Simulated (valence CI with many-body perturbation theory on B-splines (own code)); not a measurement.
Values are calculated unless marked as measured or tabulated.
A CI+MBPT run for Rg⁸⁺

Method: relativistic CI+MBPT: three valence electrons over a frozen Dirac-Fock core [Rn] 5f14, radial functions for each j: 6 s, 6 p, 5 d, 5 f, 1 g, with the one-electron correlation potential Σ1 (screened to all orders), the two-electron term Σ2, the three-electron term Σ3, Breit, model QED; selected single and double excitations, second order for the rest, scaled by the run's own slope (own B-spline code, finite nucleus).

Command, and the settings that its task file holds:

```sh
python run_cv.py task.json out
```

```
atom Rg  Z=111  mass_number=282  rms_radius_fm=6.0522
core [Rn] 5f14
valence 6d3
avg = 1
basis = S
breit = 1
cap = 10000
capref = 1200
cscale = 1
de = 0.0
dress = 0
eps = 2e-08
extrap = 1
h = 0.27
hh = 1
l2 = 3
lcore = 6
maxit = 60
n2 = 5
natural = 1
nlev = 20
nno = [3, 3, 3, 3, 1]
nroot = 26
nsp = [3, 3, 2, 2, 0]
pt2 = 1
qed = 1
rpa = 1
s1 = 1
s2 = 3
s3 = 1
screen = 1
tol = 2e-05
whole = 1
```

It took 80 s on 1 thread of Arm Neoverse V1, on a shared host.

Log. The first blocks belong to the next ion, which gives the ionisation energy. Fields: 2J, parity (1 odd), roots, reference size, generating configurations, candidates as configurations/state functions, variational space P, stored matrix elements, Davidson steps; e2 is the range of second-order energies in hartree. The first line gives the box (bohr), its intervals, the orbitals and the steps of their self-consistent field. Window is the range of levels sought, series limit the energy at which the first omitted orbital would enter, core excitation an estimate of the first excitation out of the core, left out the lowest levels not solved, and shifts from estimates the range by which levels moved from their first estimate, all in cm⁻¹.

```
rmax 12.7 intervals 62 orbitals 40 references ['6d3', '6d2 7s', '6d 7s2', '6d2 7p', '6d 7s 7p'] scf 5 t 1.6
2J=4 par=0 roots 2 ref 42 generators 8 cand 293/293 P 292/292 nnz 0 it 0
2J=4 par=0 roots 2 ref 42 generators 12 cand 43/43 P 317/317 nnz 0 it 0
   second order: generators 17 cand 18/18 e2 -0.00000 -0.00000
reference levels 498, estimated 30, window 129663 1/cm; series limit 579110, core excitation 369832
2J=3 par=0 roots 7 ref 44 generators 8 cand 320/606 P 948/2134 nnz 0 it 4
2J=3 par=0 roots 7 ref 44 generators 30 cand 2616/5692 P 1160/2551 nnz 1.3e+06 it 5
   second order: generators 70 cand 3881/8522 e2 -0.00001 -0.00000
2J=5 par=0 roots 7 ref 46 generators 7 cand 369/738 P 975/2495 nnz 0 it 4
2J=5 par=0 roots 7 ref 46 generators 28 cand 2964/7679 P 1189/2957 nnz 1.7e+06 it 5
   second order: generators 67 cand 4024/10140 e2 -0.00001 -0.00000
2J=7 par=0 roots 4 ref 34 generators 4 cand 340/704 P 824/2143 nnz 0 it 4
2J=7 par=0 roots 4 ref 34 generators 16 cand 2336/6208 P 993/2525 nnz 1.4e+06 it 5
   second order: generators 42 cand 3492/9080 e2 -0.00001 -0.00000
2J=1 par=0 roots 3 ref 27 generators 5 cand 276/373 P 774/1212 nnz 0 it 0
2J=1 par=0 roots 3 ref 27 generators 14 cand 1719/2554 P 903/1387 nnz 0 it 4
   second order: generators 38 cand 3105/4714 e2 -0.00000 -0.00000
2J=9 par=0 roots 4 ref 22 generators 5 cand 260/512 P 744/1727 nnz 0 it 3
2J=9 par=0 roots 4 ref 22 generators 20 cand 2279/5821 P 888/2001 nnz 0 it 4
   second order: generators 48 cand 3033/7510 e2 -0.00000 -0.00000
2J=11 par=0 roots 1 ref 7 generators 1 cand 210/397 P 360/811 nnz 0 it 0
2J=11 par=0 roots 1 ref 7 generators 6 cand 1468/3481 P 467/1021 nnz 0 it 0
   second order: generators 16 cand 2295/5119 e2 -0.00001 -0.00001
left out: unestimated 195343, estimated 169097, shifts from estimates -6 to 0
operators 11.9
```

The Davidson iterations converged. The settings are bad on purpose, so the numbers may not be properties of the ion.

No measured levels were compared; by estimate terms of the open shell hold to 2 to 4 % of their energy, and close levels can change places; different configurations can be misplaced against each other by 1,000 to 8,000 cm⁻¹. Only levels of the ground parity were solved; by the run's estimate the other parity begins above the list, which can be wrong where configurations are misplaced. The start configuration was taken from a lighter ion of the sequence.

```
Valence energy                            : -14.79005 hartree
Ionisation energy                         : 118.58 eV
Reference configurations for the orbitals : 6d3, 6d2 7s, 6d 7s2, 6d2 7p, 6d 7s 7p
Radial orbitals                           : 40
Box radius                                : 12.73 bohr
Largest variational space                 : 2957
Lowest levels                             : (6d3/2^3) J=3/2 0.000, (6d3/2^2 6d5/2) J=5/2 [a] 3.434, (6d3/2^2 6d5/2) J=3/2 4.111, (6d3/2^2 6d5/2) J=7/2 4.579, (6d3/2^2 6d5/2) J=1/2 4.610, (6d3/2^2 6d5/2) J=9/2 4.770, (6d3/2^2 6d5/2) J=5/2 [b] 6.955, (6d3/2 6d5/2^2) J=7/2 [a] 8.103, (6d3/2 6d5/2^2) J=9/2 8.537, (6d3/2 6d5/2^2) J=3/2 [a] 9.088, (6d3/2 6d5/2^2) J=1/2 9.172, (6d3/2 6d5/2^2) J=5/2 [a] 9.601, (6d3/2 6d5/2^2) J=11/2 9.683, (6d3/2 6d5/2^2) J=5/2 [b] 10.327 eV
```

Levels are named by their leading jj configuration (3d3/2^4 stands for four electrons in 3d with j = 3/2), which in mixed levels can hold well under half, so a name can repeat and another be missing. Letters in brackets count levels of one name in rising energy.
